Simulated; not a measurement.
Values are calculated unless marked as measured or tabulated.
How relativity changes the ionisation of the lawrencium ion Lr3+ ([Rn] 5f14) to Lr4+ ([Rn] 5f13). Spin-unpolarised spherical Kohn-Sham, PBE, point nucleus unless stated (finite: rms radius 5.9465 fm), a radial shooting solver on a logarithmic mesh with Libxc functionals. A level marked "c x" has the speed of light scaled by that factor and shares open shells by 2j + 1; other Dirac levels either fill j = l - 1/2 first or share by 2j + 1.

level                               E(Lr3+) (hartree)  E(Lr4+) (hartree)  IE (eV)   HOMO  <r> HOMO (bohr)
non-rel.                                  -33561.6380        -33559.5670   56.354     5f           0.9186
scalar-rel.                               -37547.7230        -37546.0224   46.277     5f           0.9820
scalar-rel., finite nucleus               -37490.4913        -37488.7896   46.306     5f           0.9817
Dirac, 2j+1 shares                        -37783.9789        -37782.2980   45.739  5f7/2            1.001
Dirac, low j first                        -37783.9789        -37782.3420   44.542  5f7/2            1.001
Dirac, 2j+1 shares, finite nucleus        -37724.9731        -37723.2909   45.775  5f7/2            1.001
Dirac, c x 2                              -34364.2206        -34362.2459   53.733  5f7/2           0.9352
Dirac, c x 5                              -33682.8623        -33680.8067   55.937  5f7/2           0.9212

NIST Atomic Spectra Database: 43.6 eV (semi-empirical). The relativistic part of the total energy of Lr3+ is -4163 hartree (Dirac, 2j+1 shares, finite nucleus), 12 % of the non-relativistic value. Spin polarisation and multiplet splitting of open shells are left out at every level.

Beside tabulated values, note that relativity, absent from the non-relativistic runs, is large for the heavy elements, and spin-unpolarised runs miss the spin-polarisation part of the exchange energy of open shells, and scalar-relativistic runs lack spin-orbit coupling.

Timing: 16 timed runs behind this needed 0.07 to 0.12 s of wall time each (median 0.11 s), on one thread (processor not recorded).
